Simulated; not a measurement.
Cm V, 92 electrons, occupied as [Rn] 5f6. Calculated with a radial shooting solver on a logarithmic mesh with Libxc functionals: scalar-relativistic Kohn-Sham, PBEsol, spin-polarised, spherical densities, finite nucleus; open shells are filled with parallel spins first (spin-orbit coupling, left out, can overturn this in heavy ions); Fermi nuclear charge, rms radius 5.8153 fm.

Unscreened Slater integrals over Kohn-Sham orbitals (hartree). They are taken over the spin-up orbitals. Empty in this configuration: 6d.

| integral | value |
|---|---|
| F0(5f,5f) | 0.79629 |
| F2(5f,5f) | 0.40025 |
| F4(5f,5f) | 0.26247 |
| F6(5f,5f) | 0.19304 |
| F0(5f,6p) | 0.63670 |
| F2(5f,6p) | 0.28533 |
| G2(5f,6p) | 0.18282 |
| G4(5f,6p) | 0.13704 |
| F0(5f,6s) | 0.72381 |
| G3(5f,6s) | 0.22754 |
| F0(5f,5d) | 0.91789 |
| F2(5f,5d) | 0.44229 |
| F4(5f,5d) | 0.28680 |
| G1(5f,5d) | 0.52932 |
| G3(5f,5d) | 0.32800 |
| G5(5f,5d) | 0.23445 |
| F0(5f,6d) | 0.50037 |
| F2(5f,6d) | 0.17649 |
| F4(5f,6d) | 0.095920 |
| G1(5f,6d) | 0.091733 |
| G3(5f,6d) | 0.073575 |
| G5(5f,6d) | 0.056937 |
| F0(6p,6p) | 0.56467 |
| F2(6p,6p) | 0.31088 |
| F0(6p,6s) | 0.61232 |
| G1(6p,6s) | 0.38294 |
| F0(6p,5d) | 0.68500 |
| F2(6p,5d) | 0.23315 |
| G1(6p,5d) | 0.067780 |
| G3(6p,5d) | 0.065476 |
| F0(6p,6d) | 0.46831 |
| F2(6p,6d) | 0.23393 |
| G1(6p,6d) | 0.26006 |
| G3(6p,6d) | 0.16529 |
| F0(6s,6s) | 0.68189 |
| F0(6s,5d) | 0.79993 |
| G2(6s,5d) | 0.13890 |
| F0(6s,6d) | 0.48991 |
| G2(6s,6d) | 0.13349 |
| F0(5d,5d) | 1.1187 |
| F2(5d,5d) | 0.59279 |
| F4(5d,5d) | 0.40454 |
| F0(5d,6d) | 0.52288 |
| F2(5d,6d) | 0.12740 |
| F4(5d,6d) | 0.056452 |
| G0(5d,6d) | 0.023400 |
| G2(5d,6d) | 0.030698 |
| G4(5d,6d) | 0.026493 |
| F0(6d,6d) | 0.41453 |
| F2(6d,6d) | 0.22603 |
| F4(6d,6d) | 0.15346 |

Derived for the open shells (J is the average intra-shell exchange parameter used in DFT+U). 5f: F4/F2 = 0.656, F6/F2 = 0.482, J = (286 F2 + 195 F4 + 250 F6)/6435 = 0.03324 hartree.

Run time: the run behind this took 0.45 s on one thread (processor not recorded).
